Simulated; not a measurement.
C₇H₇CoO₃⁻, that is Co(methallyl)(CO)3 with one electron more. Total charge -1; doublet. Geometry PBE-D4/def2-SVP, that of the neutral singlet; atoms count from 1.

```tsv
atom	x (Å)	y (Å)	z (Å)
Co1	-0.230	0.197	0.944
C2	1.557	0.024	-0.133
C3	0.397	0.050	-0.970
C4	-0.038	-1.125	-1.809
C5	-0.366	1.255	-0.858
H6	2.124	0.949	0.053
H7	2.144	-0.905	-0.058
H8	0.399	-1.043	-2.828
H9	0.304	-2.085	-1.376
H10	-1.139	-1.162	-1.920
H11	0.141	2.217	-0.693
H12	-1.339	1.322	-1.371
C13	-1.989	0.046	0.987
O14	-3.147	-0.031	1.013
C15	0.210	1.538	2.069
O16	0.460	2.373	2.833
C17	0.128	-1.317	1.781
O18	0.382	-2.303	2.337
```

The highest occupied level of the charge -1 doublet lies above zero (up to 1.18 eV). Energy differences put its binding near zero (0.02 eV; vertical, against the charge 0 singlet, at PBE0-D4/def2-TZVP), which leaves it undecided.

Estimate the Mulliken populations from the PBE0/def2-TZVP orbitals of the program.


```
atom  charge (e)  spin (α − β)  d electrons
 Co1        0.32          0.74         7.76
  C2       -0.35          0.24            –
  C3        0.07         -0.08            –
  C4       -0.47          0.01            –
  C5       -0.35          0.24            –
  H6        0.08         -0.01            –
  H7        0.06          0.00            –
  H8        0.09         -0.01            –
  H9        0.11          0.00            –
 H10        0.11          0.00            –
 H11        0.08         -0.01            –
 H12        0.06          0.00            –
 C13       -0.10          0.06            –
 O14       -0.17         -0.06            –
 C15       -0.12         -0.06            –
 O16       -0.16         -0.04            –
 C17       -0.10          0.05            –
 O18       -0.17         -0.06            –
```
Mulliken values depend strongly on the basis.

Where does the spin sit?

Summed by element: Co 0.74, C 0.45, H -0.04, O -0.16, of 1 unpaired in all. Largest on single atoms: Co1 0.74, C2 0.24, C5 0.24.

And the Mayer bond orders between heavy atoms (over 0.3)?

Co1–C2 0.34 (2.09 Å); Co1–C3 0.41 (2.02 Å); Co1–C5 0.33 (2.09 Å); Co1–C13 0.94 (1.77 Å); Co1–C15 0.93 (1.80 Å); Co1–C17 0.94 (1.77 Å); C2–C3 1.30 (1.43 Å); C3–C4 0.95 (1.51 Å); C3–C5 1.30 (1.43 Å); C13–O14 2.13 (1.16 Å); C15–O16 2.15 (1.16 Å); C17–O18 2.13 (1.16 Å).
